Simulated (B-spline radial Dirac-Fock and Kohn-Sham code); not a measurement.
Photoelectron lines of Hs at 123 eV

System: the free hassium atom in the configuration [Rn] 5f14 6d6 7s2 (predicted ground configuration).

The run's input, task.json:

```json
{"items": [{
  "Z": 108,
  "q": 0,
  "cfg": [[1, 0, 2], [2, 0, 2], [2, 1, 6], [3, 0, 2], [3, 1, 6], [3, 2, 10], [4, 0, 2], [4, 1, 6], [4, 2, 10], [4, 3, 14], [5, 0, 2], [5, 1, 6], [5, 2, 10], [5, 3, 14], [6, 0, 2], [6, 1, 6], [6, 2, 6], [7, 0, 2]],
  "A": 269,
  "rrms": 5.9666,
  "do": ["binding", "quiet", "photo"],
  "hv": [29.5, 47.2, 62.0, 92.2, 113.0, 123.0, 147.0, 213.0, 270.0, 367.0, 404.0, 433.0, 562.0, 580.0, 666.0, 1260.0, 4410.0, 12700.0, 37700.0, 40000.0, 65200.0, 90200.0, 102000.0, 116000.0]
}]}
```

Command: `python xray_run.py task.json out`

These are calculated numbers from a radial finite-basis atomic code; the model is the independent-particle Dirac-Slater model, thresholds from Dirac-Fock. The asymmetry parameter β is from the dipole term alone. Kinetic energies are from the vacuum level. Open shells are spread statistically over j, without multiplet splitting.

```tsv
subshell	electrons	binding (eV)	kinetic (eV)	σ (kb)	β
5f5/2	6	51.07	71.93	10200	0.32
5f7/2	8	46.67	76.33	15000	0.29
6s	2	115.8	7.25	331	-0.02
6p1/2	2	79.21	43.79	919	1.87
6p3/2	4	47.90	75.10	354	0.81
6d3/2	2.4	9.09	113.9	151	1.71
6d5/2	3.6	7.35	115.6	150	2.00
7s	2	9.26	113.7	20.3	-0.71
```

Branching ratios of the spin-orbit partners (statistical value in brackets): 5f 1.47 (1.33), 6p 0.39 (2.00), 6d 0.99 (1.50).

At such low photon energies correlation between channels can change these cross sections by tens of per cent.

Run: 18 s of CPU time on 1 thread of AMD EPYC 7R43 64-Core Processor (shared host), peak memory 0.54 GiB.
